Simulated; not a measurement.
The hassium ion Hs5+, 103 electrons, occupied as [Rn] 5f14 6d(3/2: 2, 5/2: 0) 7p(1/2: 1, 3/2: 0) (not the ground configuration).

Calculated with a radial shooting solver on a logarithmic mesh with Libxc functionals: Dirac Kohn-Sham, relativistic LDA (MacDonald-Vosko exchange, VWN5 correlation), spin-unpolarised, spherical densities, finite nucleus; Fermi nuclear charge, rms radius 5.97 fm (estimated from 0.836 A^(1/3) + 0.57 fm).

Energy parts (eV):
total: -1162126.70
kinetic: 1585414.92
electron-nucleus: -3148064.16
Hartree: 414158.30
exchange-correlation: -13635.76

Orbitals (lengths in bohr, moments of r in powers of bohr; r(max) is where P^2 peaks):
orbital  occ.  eigenvalue (eV)    r(max)       <r^4>  small-component weight
1s1/2       2        -172002.1  0.005857   8.046e-08                1.86e-01
2s1/2       2        -34393.61   0.03738   9.907e-06                4.55e-02
2p1/2       2        -33441.67   0.02502   5.287e-06                4.59e-02
2p3/2       4        -24778.63   0.03626  0.00001403                3.57e-02
3s1/2       2        -9166.306    0.1069   0.0003536                1.60e-02
3p1/2       2        -8710.910   0.09762   0.0002880                1.60e-02
3p3/2       4        -6630.427    0.1195   0.0005825                1.29e-02
3d3/2       4        -5922.241   0.09050   0.0003523                1.29e-02
3d5/2       6        -5547.359   0.09598   0.0004237                1.22e-02
4s1/2       2        -2600.668    0.2365    0.006693                6.15e-03
4p1/2       2        -2381.322    0.2309    0.006502                6.07e-03
4p3/2       4        -1796.678    0.2714     0.01199                4.89e-03
4d3/2       4        -1454.821    0.2572     0.01149                4.67e-03
4d5/2       6        -1356.043    0.2679     0.01338                4.42e-03
4f5/2       6        -903.7129    0.2199     0.01131                4.07e-03
4f7/2       8        -874.9732    0.2244     0.01215                3.97e-03
5s1/2       2        -689.9386    0.4734      0.1002                2.28e-03
5p1/2       2        -594.0719    0.4791      0.1111                2.17e-03
5p3/2       4        -430.9532    0.5568      0.2066                1.69e-03
5d3/2       4        -291.2949    0.5790      0.2860                1.46e-03
5d5/2       6        -267.5806    0.6019      0.3382                1.36e-03
6s1/2       2        -163.2775    0.9577       1.921                6.29e-04
6p1/2       2        -130.6811     1.013       2.635                5.42e-04
5f5/2       6        -105.6360    0.6641      0.9068                9.21e-04
5f7/2       8        -101.0936    0.6777       1.005                8.83e-04
6p3/2       4         -99.1328     1.206       5.391                3.82e-04
6d3/2       2         -60.9781     1.445       13.58                2.42e-04
6d5/2       0         -57.9761     1.514       16.11                2.22e-04
7p1/2       1         -45.8360     2.288       59.31                1.28e-04
7p3/2       0         -39.1294     2.669       102.1                1.04e-04

The highest occupied level is 7p1/2 at -45.836 eV. The configuration is held as typed, so some empty levels lie below it. The electron density at the nucleus is 2.406e+07 e/bohr^3. Summed over all electrons, <r^2> = 46.16 bohr^2, which gives a Langevin (diamagnetic) susceptibility term of -36.6 x 10^-6 cm^3/mol.

Time and hardware: the run behind this took 0.24 s on one thread (processor not recorded).
